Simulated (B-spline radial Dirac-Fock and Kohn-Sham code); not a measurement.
# Binding energies of Fm³⁰⁺

System: the Fm³⁰⁺ ion in the configuration [Xe] 4f14 5d2; nuclear rms radius 5.8852 fm (A = 257).

Level of theory: relaxed Dirac-Fock hole states (ΔSCF) with Breit and QED corrections and a finite nucleus; a radial finite-basis atomic code. The model has no electron correlation. Energies are counted from the vacuum level.

All terms are in eV, carry their sign (relaxation lowers the binding energy) and add up to the binding energy; ⟨r⟩ is the mean radius of the orbital in the initial state.

```tsv
subshell	−ε (Koopmans)	relaxation	Breit	self-energy	vacuum polarisation	binding energy	⟨r⟩ (bohr)
1s	143909.0	-97.82	-645.95	-483.80	137.63	142819.0	0.012
2s	28681.2	-52.55	-84.26	-84.08	23.44	28483.8	0.049
2p1/2	27746.9	-59.02	-139.36	-11.23	3.77	27541.0	0.040
2p3/2	21894.3	-51.09	-69.09	-7.85	-0.66	21765.6	0.051
3s	8158.0	-24.75	-17.61	-19.80	5.58	8101.5	0.129
3p1/2	7731.0	-26.52	-29.27	-3.19	1.00	7673.0	0.121
3p3/2	6338.0	-22.41	-13.71	-2.17	-0.21	6299.5	0.141
3d3/2	5679.8	-26.22	-12.70	1.15	-0.24	5641.8	0.121
3d5/2	5413.9	-24.92	-8.55	0.50	-0.22	5380.7	0.127
4s	2832.4	-7.06	-4.59	-5.50	1.56	2816.8	0.278
4p1/2	2632.9	-7.32	-7.57	-0.79	0.27	2617.5	0.275
4p3/2	2245.6	-5.59	-3.20	-0.52	-0.07	2236.2	0.311
4d3/2	1931.6	-6.09	-2.63	0.36	-0.08	1923.2	0.304
4d5/2	1861.9	-5.61	-1.57	0.19	-0.07	1854.8	0.315
4f5/2	1452.1	-6.64	-0.59	0.34	-0.06	1445.1	0.295
4f7/2	1432.7	-6.37	-0.10	0.27	-0.06	1426.4	0.300
5s	1249.4	-0.96	-1.44	-1.67	0.48	1245.8	0.542
5p1/2	1156.9	-0.99	-2.24	-0.22	0.08	1153.5	0.552
5p3/2	1039.3	-0.72	-0.95	-0.15	-0.03	1037.4	0.609
5d	897.0	-0.61	-0.53	0.09	-0.02	896.0	0.649
```

For the deepest level, K (1s), the Breit terms make up -0.452 % of the binding energy, QED -0.242 % and orbital relaxation -0.068 %.

Spin-orbit splittings: 2p 5775.4 eV, 3p 1373.5 eV, 3d 261.2 eV, 4p 381.2 eV, 4d 68.37 eV, 4f 18.69 eV, 5p 116.1 eV.

Going to the tabulated ground configuration of the next ion removes an electron from O4,5 (5d), computed at 896.0 eV. NIST lists 909 ± 4 eV as the ionisation energy of this species (theoretical), +13.03 eV from the computed value. Where a p, d or f shell is open in either ion the computed value averages over both j values and all terms, while the table refers to the lowest levels; that difference holds spin-orbit splitting (largest in heavy or highly charged ions), term energies where several electrons share open shells, and correlation, and it can reach 10 % or more.
